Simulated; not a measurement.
Reactions of C4H5F3 (`CC(F)=CC(F)F`).

Gas-phase electronic energies from the program, PBE0-D4/def2-TZVP geometries. CCSD(T)/CBS is the MP2 limit (def2-TZVPP, def2-QZVPP) plus CCSD(T) − MP2 in def2-TZVPP, frozen cores. This one scheme is used for every species, atoms too. For atomizations the MP2-based limit and the directly extrapolated one differ by several kJ/mol either way, and by 10 to 25 for some Ge, Se and Sn compounds, so smaller differences from it don't rank the levels. Double bonds are as drawn, so ΔE can hold a change between cis and trans. Functionals use def2-TZVPP. No spin–orbit coupling; open shells (•) take unrestricted orbitals. Spin–orbit coupling would lower the free atoms: a little for C, F. For Br outer-core shells are correlated without core-valence functions, so the limit isn't a true one: a few kJ/mol of doubt a bond, and 10 to 20 or more in all where bonds break to atoms. Scalar relativity is left out up to krypton. One conformer a species, not always the lowest.

```tsv
reaction	r2SCAN-D4 (eV)	PBE-D4 (eV)	B2PLYP (eV)	MP2/CBS(def2) (eV)	CCSD(T)/CBS(def2) (eV)
`C/C(F)=C/C(F)F` → `C/C(F)=C\F` + `[CH]F`	4.70	4.59	4.45	4.78	4.46
`C/C(F)=C/C(F)F` → 4 C• + 3 F• + 5 H•	52.04	53.65	51.24	53.10	51.64
`C/C(F)=C/C(F)F` + `N[Si](O)(O)F` → `CO[Si](N)(O)F` + `F/C=C/C(F)F`	0.93	0.90	0.88	0.99	0.91
`C/C(F)=C/C(F)F` → `F[C]F` + `C=C(C)F`	2.76	2.70	2.58	2.84	2.62
`C/C(F)=C/C(F)F` + H₂ → `F/C=C/C(F)F` + CH₄	-0.36	-0.35	-0.44	-0.34	-0.39
`C/C(F)=C/C(F)F` + H₂ → `C/C=C/C(F)F` + H–F	-0.66	-0.68	-0.80	-0.94	-0.89
`C/C(F)=C/C(F)F` → `F/C=C/C(F)F` + `[CH2]` (triplet)	4.63	4.91	4.74	4.97	4.82
`C/C(F)=C/C(F)F` → `FC1[C@@H](F)C[C@@H]1F`	0.77	0.72	0.80	0.67	0.68
`C/C(F)=C/C(F)F` + HBr → `C/C(F)=C/Br` + `FCF`	0.47	0.42	0.42	0.40	0.45
`C/C(F)=C/C(F)F` + H–F → `FC(F)=CC(F)F` + CH₄	0.27	0.31	0.35	0.58	0.51
```

Largest T1 diagnostic: 0.018, for `[CH]F`.

Wall times of runs on species here (2 to 12 atoms): PBE-D4/def2-TZVPP single point (18 runs), 0.1 to 5 s each; r2SCAN-D4/def2-TZVPP single point (18 runs), 0.2 to 9 s each; MP2/def2-QZVPP single point (10 runs), 7.5 to 63 s each; PBE0-D4/def2-TZVP vibrational analysis (17 runs), 0.15 s to 5.1 min each. They ran on 2 to 4 threads of various AMD EPYC, Arm Neoverse and Intel Xeon processors (where recorded). Some hosts were shared with other jobs. The program was a development build.
